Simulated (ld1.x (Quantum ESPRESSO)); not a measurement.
**Scattering properties, PAW potential for tungsten (W)**

tungsten, PAW, made with ld1.x (Quantum ESPRESSO) 7.5 (PBEsol, scalar-relativistic). Core [Kr] 4d10 4f14 5s2, reference 5p6 5d4 6s2 6p0. Waves: 6s (bound): rcut 2.10, rcutus 2.70 bohr; 6s channel at 0.15 Ry: rcut 2.10, rcutus 2.70 bohr; 5p (bound): rcut 1.65, rcutus 1.85 bohr; 6p (bound, empty): rcut 1.65, rcutus 1.85 bohr; 5d (bound): rcut 1.70, rcutus 1.85 bohr; 5d channel at 0.2 Ry: rcut 1.70, rcutus 1.85 bohr. Local part: all-electron potential smoothed inside 1.95 bohr (lloc = -1). Core correction: Bessel-smoothed model core, default radius (core density twice the valence density). Augmentation charge: PSQ, inside the norm-conserving radii.

The phase is arctan(r·u′/u) with u = r·R(r), unwrapped; energies in Ry, scanned from -5 to 5 Ry. A pole is an energy at which the radial function vanishes at the test radius. The pseudo phase is shifted by a multiple of π to meet the all-electron one at the reference energy, and phase errors are pseudo minus all-electron; the curves can meet again beyond the range given. Levels narrower than the energy grid can be missing from the lists of poles. Where the grid stepped over a known ghost or core level, its pole and its step of π were put in at the level’s energy.

For each channel, where are the poles, and over which energies does the pseudopotential scatter like the atom?

```csv
channel,radius (bohr),reference energy (Ry),"poles, all-electron","poles, pseudo",unbroken range about the reference energy with phases within 0.05 rad,phase error 1 Ry above the reference energy (rad)
s,2.94,-0.42,1.23,"-3.00, 1.22",-3.0 to 3.5,-0.000
p,2.94,-0.10,"-3.14, 2.60","-3.14, -0.88, 1.79",-0.7 to 0.3,-0.086
d,2.94,-0.33,0.05,0.05,the whole range,-0.000
```

Note: ghost state, extra bound levels that the all-electron valence spectrum of the same l lacks: s at -40.8 eV (p not tested). A true bound ghost makes a file unfit for plane-wave use. Its overlap operator is not positive definite in a basis up to 400 Ry (lowest eigenvalue p -17.37), so the file is unfit for use: the generalised eigenproblem breaks down once the basis is large enough, and its test numbers describe a broken file.

Phases in the d channel:

| E (Ry) | all-electron | pseudo |
| --- | --- | --- |
| -5.00 | 1.417 | 1.417 |
| -4.48 | 1.407 | 1.407 |
| -3.96 | 1.397 | 1.397 |
| -3.44 | 1.383 | 1.383 |
| -2.92 | 1.365 | 1.365 |
| -2.40 | 1.341 | 1.341 |
| -1.88 | 1.303 | 1.303 |
| -1.36 | 1.234 | 1.234 |
| -0.84 | 1.020 | 1.020 |
| -0.32 | -1.040 | -1.040 |
| 0.20 | -1.641 | -1.641 |
| 0.72 | -1.794 | -1.794 |
| 1.24 | -1.956 | -1.957 |
| 1.76 | -2.328 | -2.329 |
| 2.28 | -3.501 | -3.503 |
| 2.80 | -4.271 | -4.272 |
| 3.32 | -4.497 | -4.497 |
| 3.84 | -4.598 | -4.598 |
| 4.36 | -4.659 | -4.658 |
| 4.88 | -4.702 | -4.701 |

Time and hardware: the run behind this took 1.6 s (wall time) on one thread (processor not recorded).
